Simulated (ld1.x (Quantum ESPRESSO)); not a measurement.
# Pseudopotential generation for Lr (Z = 103): PAW, revPBE, scalar-relativistic.

ld1.x (Quantum ESPRESSO) 7.5 input, shortened:

```
&input
   title='Lr', zed=103., rel=1, dft='REVPBE', iswitch=3,
   config='[Rn] 5f14 6d1 7s1 7p1'
 /
 &inputp
   pseudotype=3, lpaw=.true., tm=.true., lloc=-1, rcloc=1.95,
   nlcc=.true., new_core_ps=.true.,
   which_augfun='PSQ', rmatch_augfun_nc=.true.
 /
6
6S  1  0   2.00   0.00  1.85  2.05  0.0
7S  2  0   1.00   0.00  1.85  2.05  0.0
6P  2  1   6.00   0.00  2.25  2.90  0.0
7P  3  1   1.00   0.00  2.25  2.90  0.0
6D  3  2   1.00   0.00  2.45  3.05  0.0
6D  3  2   0.00   1.29  2.45  3.05  0.0
 &test
   configts(1)='6s2 6p6 6d1 7s1 7p1'
 /
```

Q: Does the generator finish with these settings?

A: Yes, a potential is produced and its reference levels are reproduced.

Q: Is the overlap operator S = 1 + Σ q|β⟩⟨β| positive definite (Bessel basis up to 400 Ry)?

A: No: its lowest eigenvalue is -0.507, in the d channel, so the generalised eigenproblem breaks down once the basis is large enough.

Test run stopped at test 1 of 7 (negative rho).

The ghost test of this file was not conclusive. Its overlap operator is not positive definite in a basis up to 400 Ry (lowest eigenvalue p -0.43, d -0.51), so the file is unfit for use: the generalised eigenproblem breaks down once the basis is large enough, and its test numbers describe a broken file.

Cost: the calculation behind this needed 1.7 s on one thread (processor not recorded).
